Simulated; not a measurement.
Reactions of `[CH3][GeH2][SiH2]P`.

Gas-phase electronic energies from the program, PBE0-D4/def2-TZVP geometries. CCSD(T)/CBS is the MP2 limit (def2-TZVPP, def2-QZVPP) plus CCSD(T) − MP2 in def2-TZVPP, frozen cores. This one scheme is used for every species. For Ge, Se outer-core shells are correlated without core-valence functions, which leaves a few kJ/mol of doubt a bond. Scalar relativity is left out up to krypton. Each species was taken in one conformer, which may not be the lowest.

(1) Order these by ΔE at CCSD(T)/CBS, lowest first. (Estimate.)
A. `[CH3][GeH2][SiH2]P` + `C[SeH]` → `[CH3][GeH2][Se]C` + `[SiH3]P`
B. `[CH3][GeH2][SiH2]P` + `C[NH][AlH][Cl]` → `C[NH][GeH2][CH3]` + `P[SiH2][AlH][Cl]`
C. `[CH3][GeH2][SiH2]P` + `[AlH2][SeH]` → `[AlH2][SiH2]P` + `[CH3][GeH2][SeH]`
D. `[CH3][GeH2][SiH2]P` + `OC=S` → `[CH3][GeH2][O]C=S` + `[SiH3]P`
E. `[CH3][GeH2][SiH2]P` + `NCF` → `[CH3][GeH2][CH2]N` + `F[SiH2]P`
F. `[CH3][GeH2][SiH2]P` + `CC[SiH2]O` → `O[SiH2][SiH2]P` + `C[CH2][GeH2][CH3]`
G. `[CH3][GeH2][SiH2]P` + `BO` → `B[O][GeH2][CH3]` + `[SiH3]P`

Largest T1 diagnostic: 0.018, for `OC=S`.

## Answers

(1) E (-30.7 kcal/mol), A (-10.2 kcal/mol), D (-4.7 kcal/mol), G (-2.5 kcal/mol), F (+8.2 kcal/mol), C (+19.8 kcal/mol), B (+25.5 kcal/mol).

Wall-clock times of runs on species here (5 to 14 atoms): PBE0-D4/def2-TZVPP single point (20 runs), 0.65 to 23 s each; PBE0-D4/def2-TZVP vibrational analysis (15 runs), 13 s to 7.1 min each. They ran on 2 to 4 threads of various AMD EPYC, Arm Neoverse and Intel Xeon processors (where recorded). Some hosts were shared, and the program was a development build.
